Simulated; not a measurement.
Ra V, configuration [Hg] 6p4. Calculated with a radial shooting solver on a logarithmic mesh with Libxc functionals: scalar-relativistic Kohn-Sham, r2SCAN, spin-polarised, spherical densities, finite nucleus; open shells are filled with parallel spins first (spin-orbit coupling, left out, can overturn this in heavy ions); meta-GGA in the generalised Kohn-Sham scheme; Fermi nuclear charge, rms radius 5.7211 fm.

Local quantities along the radius. ELF = 1/(1 + alpha^2) is the electron localisation function; alpha = (tau - tau_W)/tau_unif compares the Pauli kinetic energy density with that of the uniform gas (summed over spins). tau is taken from the large components.

r (bohr)	ELF	alpha
0.0007673	1.000	0.01989
0.001032	1.000	0.02192
0.001376	0.999	0.02486
0.00185	0.999	0.02946
0.002487	0.999	0.03677
0.003344	0.998	0.04907
0.004496	0.995	0.07125
0.005996	0.987	0.1133
0.008062	0.959	0.2063
0.01084	0.848	0.4228
0.01457	0.561	0.8851
0.01959	0.342	1.387
0.02613	0.423	1.168
0.03513	0.672	0.6993
0.04723	0.733	0.6031
0.06351	0.501	0.9983
0.0847	0.359	1.335
0.1139	0.631	0.7650
0.1531	0.663	0.7124
0.2058	0.307	1.504
0.2768	0.560	0.8873
0.3691	0.709	0.6409
0.4963	0.395	1.237
0.6672	0.449	1.109
0.8971	0.658	0.7204
1.206	0.413	1.191
1.609	0.481	1.039
2.163	0.712	0.6355
2.908	0.478	1.046
3.909	0.043	4.718
5.256	0.000	54.99

On this mesh the ELF has minima near r = 0.020, 0.085, 0.21, 0.58, 1.4 bohr, which separate the shells, and maxima near 0.041 (0.74), 0.13 (0.71), 0.37 (0.71), 0.90 (0.66), 2.2 (0.71).

The calculation behind this took 0.35 s on one thread of Intel Xeon Platinum 8488C. The host was shared with other jobs, which can slow a run.
